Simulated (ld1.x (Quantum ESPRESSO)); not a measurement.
Ac: one change to a TM potential, before and after

ld1.x (Quantum ESPRESSO) 7.5 input, shortened:

```
&input
   title='Ac', zed=89., rel=1, dft='PBE', iswitch=3,
   config='[Rn] 5f0 6d1 7s1 7p0'
 /
 &inputp
   pseudotype=2, tm=.true., lloc=-1, rcloc=1.90,
   nlcc=.false.
 /
4
7S  1  0   1.00   0.00  3.65  3.65  0.0
6P  2  1   6.00   0.00  3.25  3.25  0.0
6D  3  2   1.00   0.00  4.20  4.20  0.0
5F  4  3   0.00   0.00  2.20  2.20  0.0
 &test
   configts(1)='5f0 6p6 6d1 7s1 7p0'
 /
```

Change: wave 6p (bound): rc 3.25 bohr becomes 6p (bound): rc 2.60 bohr.

Cutoffs: the cutoffs (Ry, on a coarse ladder) from which the occupation-weighted sum of valence levels, in a spherical-Bessel basis at the reference potential, stays within 10 and 1 mRy of its value at 400 Ry; they do not see the model core or the augmentation charge, which bear on the density cutoff. Errors are all-electron minus pseudo energies relative to the spin-unpolarised reference configuration.

**Question.** Predict the effect on cutoff, ghosts and configuration errors.

**Answer.** The potential gets harder (8 Ry and 15 Ry → 18 Ry and 30 Ry); both files keep a bound ghost (s); of the 7 tests that both files solve, the error grows in 1 and shrinks in 2 by more than 15 % and 0.3 meV (median size 51.1 → 67.0 meV). A smaller radius makes the pseudo-wave follow the all-electron one further in, where it bends more sharply, so more plane waves are needed.

| quantity | base | changed |
| --- | --- | --- |
| cutoff, loose | 8 Ry | 18 Ry |
| cutoff, tight | 15 Ry | 30 Ry |
| bound ghosts | s | s |
| error for 5f0 6p6 6d1 7s2 7p0, meV [ΔE -6.26 eV] | +25 | +24 |
| error for 5f0 6p6 6d1 7s0 7p0, meV [ΔE 11.25 eV] | +5.5 | +5.3 |
| error for 5f0 6p6 6d0 7s0 7p0, meV [ΔE 28.33 eV] | +73 | +67 |
| error for 5f0 6p6 6d1.5 7s1.5 7p0, meV [ΔE -5.40 eV] | +27 | +27 |
| error for 5f1 6p6 6d1 7s0 7p0, meV [ΔE 3.97 eV] | -51 | -72 |
| error for 5f0 6p6 6d1 7s0 7p2, meV [ΔE -0.44 eV] | +347 | +177 |
| error for 5f0 6p6 6d1 7s0 7p1, meV [ΔE 3.56 eV] | +277 | +139 |
| s: phases at 4.56 bohr within 0.05 rad from the reference energy up to (Ry; the scan ends near 5) | -0.6 | -0.6 |
| p: phases at 4.56 bohr within 0.05 rad from the reference energy up to (Ry; the scan ends near 5) | -0.6 | -0.5 |
| d: phases at 4.56 bohr within 0.05 rad from the reference energy up to (Ry; the scan ends near 5) | 0.4 | 0.4 |
| f: phases at 4.56 bohr within 0.05 rad from the reference energy up to (Ry; the scan ends near 5) | 2.1 | 2.1 |

Base: The cutoffs count occupied waves only; the empty 5f level needs 50 Ry at the loose tolerance. Changed file: The cutoffs count occupied waves only; the empty 5f level needs 50 Ry at the loose tolerance. A true bound ghost makes a file unfit for plane-wave use even where its test errors are small: the radial tests pick states by their node count and pass the ghost by.

Two timed runs behind this took 2.5 s of wall time each, on one thread (processor not recorded).
